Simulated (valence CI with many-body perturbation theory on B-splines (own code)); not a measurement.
## Energy levels of Cn⁷⁹⁺

Calculated by relativistic CI+MBPT: five valence electrons over a frozen Dirac-Fock core [Ar] 3d10, a basis of 9 s, 9 p, 8 d, 6 f, 3 g, 1 h functions for each j, with the one-electron correlation potential Σ1, the two-electron term Σ2, the three-electron term Σ3, Breit, model QED; selected CI, second order for the rest (own B-spline code, finite nucleus).

No measured spectrum was set against this ion. As an estimate, large intervals hold to a few tenths of a per cent, small ones and those within an open d or f shell to about a per cent. Among the levels kept, up to 610 cm⁻¹ of a level comes from second order outside the variational space, and about a tenth of that is noise between levels of different J, which matters for small intervals. The start configuration was taken from a lighter ion of the sequence.

Levels 46 to 63 of 63, with energies above the lowest level, (4s^2 4p1/2^2 4p3/2) J=3/2. "Leading %" is the weight of the configuration and term that name the level; weights of strongly mixed levels are sums over their largest components and can fall short. In the jj column 3d3/2^4 stands for four electrons in 3d with j = 3/2. Lifetimes count E1, E2, E3, M1 and M2 decay at the calculated energies, and are blank where another channel may lead or the interval is too uncertain; long ones can be off by a factor of two.

| No. | Configuration | Term | J | E (eV) | Leading % | g | Lifetime | Leading jj |
| --- | --- | --- | --- | --- | --- | --- | --- | --- |
| 46 | 4s2 4p 4d2 | 2D° | 5/2 | 1716.2 | 21 | 1.026 | 349 fs | 4s^2 4p1/2 4d3/2 4d5/2 (85 %) |
| 47 | 4s2 4p 4d2 | 2H° | 9/2 | 1716.5 | 43 | 0.989 | 2.07 ps | 4s^2 4p1/2 4d3/2 4d5/2 (74 %) |
| 48 | 4s2 4p 4d2 | 4D° | 3/2 | 1722.1 | 39 | 1.122 | 347 fs | 4s^2 4p1/2 4d3/2 4d5/2 (94 %) |
| 49 | 4s2 4p 4d2 | 4P° | 1/2 | 1725.0 | 49 | 1.772 | 376 fs | 4s^2 4p1/2 4d3/2 4d5/2 (99 %) |
| 50 | 4s2 4p2 4f | 2G° | 7/2 | 1739.5 | 47 | 0.936 | 327 fs | 4s^2 4p1/2 4p3/2 4f5/2 (84 %) |
| 51 | 4s2 4p2 4f | 4G° | 5/2 | 1739.5 | 40 | 0.915 | 376 fs | 4s^2 4p1/2 4p3/2 4f5/2 (84 %) |
| 52 | 4s2 4p2 4f | 2F° | 7/2 | 1741.8 | 18 | 1.076 | 33.7 fs | 4s^2 4p1/2 4p3/2 4f5/2 (52 %) |
| 53 | 4s2 4p2 4f | 4F° | 3/2 | 1741.9 | 70 | 0.563 | 454 fs | 4s^2 4p1/2 4p3/2 4f5/2 (96 %) |
| 54 | 4s2 4p2 4f | 2F° | 5/2 | 1744.5 | 37 | 1.016 | 43.4 fs | 4s^2 4p1/2 4p3/2 4f5/2 (62 %) |
| 55 | 4s 4p2 4d2 | 4F | 3/2 | 1748.7 | 44 | 0.508 | 3.63 ps | 4s 4p1/2^2 4d3/2^2 (99 %) |
| 56 | 4s2 4p2 4f | 2D° | 3/2 | 1755.7 | 41 | 1.008 | 62.9 fs | 4s^2 4p1/2 4p3/2 4f5/2 (74 %) |
| 57 | 4s2 4p2 4f | 2H° | 9/2 | 1757.7 | 40 | 1.007 | 262 fs | 4s^2 4p1/2 4p3/2 4f5/2 (72 %) |
| 58 | 4s 4p2 4d2 | 4F | 5/2 | 1758.7 | 22 | 1.039 | 3.08 ps | 4s 4p1/2^2 4d3/2^2 (99 %) |
| 59 | 4s2 4p2 4f | 2F° | 5/2 | 1761.2 | 20 | 1.090 | 25.6 fs | 4s^2 4p1/2 4d3/2 4d5/2 (55 %) |
| 60 | 4s2 4p2 4f | 2P° | 1/2 | 1761.6 | 64 | 0.430 | 600 fs | 4s^2 4p1/2 4p3/2 4f5/2 (99 %) |
| 61 | 4s2 4p 4d2 | 2P° | 3/2 | 1762.9 | 20 | 1.251 | 21.3 fs | 4s^2 4p1/2 4d3/2 4d5/2 (72 %) |
| 62 | 4s2 4p 4d2 | 2F° | 7/2 | 1771.9 | 20 | 1.117 | 33.9 fs | 4s^2 4p1/2 4d3/2 4d5/2 (47 %) |
| 63 | 4s 4p2 4d2 | 4P | 1/2 | 1772.1 | 42 | 2.112 | 3.01 ps | 4s 4p1/2^2 4d3/2^2 (99 %) |

Where two levels of one J and parity lie close, their mixing, g and order are uncertain.

Timing: the calculation behind this took 5.6 min (wall time) on one thread of AMD EPYC 7R43 (Zen 3). The host was shared, so the time is rough.
